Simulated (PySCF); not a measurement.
# Field gradients at the hydrogen positions

C₆H₇F₃P (charge +1).
Z-matrix (Å and degrees, PBE0-D3(BJ)/def2-SVP geometry), rows numbered from 1:
```
F 
C   1  1.3283
F   2  1.3250  1  108.69
F   2  1.3249  1  108.73  3  -118.47
C   2  1.5421  1  110.05  3   120.66
C   5  1.4950  2  110.03  1    66.44
C   6  1.3396  5  127.24  2  -130.54
P   7  1.7724  6  120.16  5     2.04
C   8  1.7725  7  107.17  6    -0.02
C   9  1.3395  8  120.21  7    -0.30
H   5  1.1089  2  103.80  1  -179.25
H   6  1.0955  5  114.95  2    50.30
H   7  1.0939  6  121.50  5  -179.21
H   8  1.4137  7  111.27  6   122.13
H   8  1.4139  7  111.70  6  -122.46
H   9  1.0939  8  118.33  7   179.04
H  10  1.0955  5  115.00  2   -50.25
```

Level: PBE0/pcSseg-1 (PySCF, non-relativistic); Q(2H) = 0.00286 b; rigid geometry, the same for H and D, with no vibrational averaging.

Question: Rank these positions by the coupling χzz of a deuteron there, largest first.
A. H14 (P–H hydrogen)
B. H13 (vinylic hydrogen)
C. H12 (vinylic hydrogen)
D. H11 (methine hydrogen)

Answer: B (198 kHz), C (190 kHz), D (175 kHz), A (108 kHz).

Question: What are Vzz, η and χzz (234.96 MHz × Q × Vzz) at all hydrogens?

Answer: 
```tsv
atom	bonded to	bond length (Å)	Vzz (au)	η	χzz (kHz)
H11	C5	1.109	0.2599	0.01	175
H12	C6	1.096	0.2824	0.05	190
H13	C7	1.094	0.2940	0.10	198
H14	P8	1.414	0.1600	0.03	108
H15	P8	1.414	0.1600	0.03	108
H16	C9	1.094	0.2940	0.10	198
H17	C10	1.095	0.2825	0.05	190
```

Question: Average by the element that carries the hydrogen.

Answer: on C: 190 kHz over 5 positions, mean bond length 1.098 Å; on P: 108 kHz over 2 positions, mean bond length 1.414 Å.

Isolated species at its PBE0-D3(BJ)/def2-SVP geometry, gas phase. These gradients aren't converged with respect to the basis.

These values come from a run that also computed NMR shieldings. Hardware: Intel Xeon 6975P-C, one thread, on a shared host. Cost: 31 s, 0.97 GiB resident at most.
